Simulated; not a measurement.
`C#C[CH](Cl)[SnH3]`, relaxed with RKS PBE0-D4/def2-TZVP from a PBE-D4/def2-SVP geometry. The force threshold is 0.005 eV/Å; the program also tests the step.

The species carries charge 0 and has multiplicity 1. Sn takes the def2 core potential.

Start:

```xyz
10

C     0.847   -2.245   -0.669
C     0.454   -1.091   -0.789
C    -0.001    0.271   -0.867
Cl   -1.582    0.439   -1.774
Sn   -0.344    1.098    1.161
H     1.190   -3.266   -0.572
H     0.725    0.917   -1.398
H    -1.564    0.125    1.883
H    -0.862    2.734    0.973
H     1.137    1.018    2.051
```

```tsv
step	energy (eV)	largest force (eV/Å)	largest move (Å)
1	-21537.5152	1.609	0.000
2	-21537.5737	0.255	0.059
3	-21537.5813	0.179	0.027
4	-21537.5824	0.059	0.012
5 (rejected)	-21537.5809	0.239	0.014
6	-21537.5828	0.018	0.007
7	-21537.5828	0.010	0.003
8	-21537.5829	0.008	0.003
9	-21537.5829	0.007	0.002
10	-21537.5829	0.003	0.002
```

End:

```xyz
10

C     0.830   -2.209   -0.653
C     0.444   -1.078   -0.777
C    -0.011    0.278   -0.854
Cl   -1.546    0.422   -1.781
Sn   -0.343    1.082    1.149
H     1.173   -3.212   -0.557
H     0.714    0.906   -1.371
H    -1.543    0.119    1.871
H    -0.850    2.699    0.972
H     1.132    0.993    2.001
```

Hardware: 4 threads of an Arm Neoverse V2 on a shared host. Wall time 35 s, peak host memory 0.63 GiB.
